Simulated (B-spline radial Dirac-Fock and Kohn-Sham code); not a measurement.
**X-ray emission lines of Lr⁶⁷⁺**

System: the Lr⁶⁷⁺ ion, configuration [Ar] 3d10 4s2 4p6.

Method: Dirac-Fock ΔSCF + Breit + QED. Computed with an atomic code on a B-spline grid. A line energy is the difference of two single-hole energies; the list is a selection of electric-dipole transitions between resolved j subshells. Correlation energy is missing from these numbers.

| line | energy (eV) | wavelength (Å) |
| --- | --- | --- |
| Kβ2' | 152295.0 | 0.081411 |
| Kβ2'' | 151722.5 | 0.081718 |
| Kβ1 | 147345.0 | 0.084146 |
| Kβ3 | 145669.5 | 0.085113 |
| Kα1 | 130629.9 | 0.094913 |
| Kα2 | 123869.8 | 0.10009 |
| Lγ3 | 29403.6 | 0.42166 |
| Lγ2 | 28831.2 | 0.43004 |
| Lγ5 | 27643.1 | 0.44852 |
| Lβ3 | 24453.6 | 0.50702 |
| Lβ1 | 24115.7 | 0.51412 |
| Lβ4 | 22778.1 | 0.54431 |
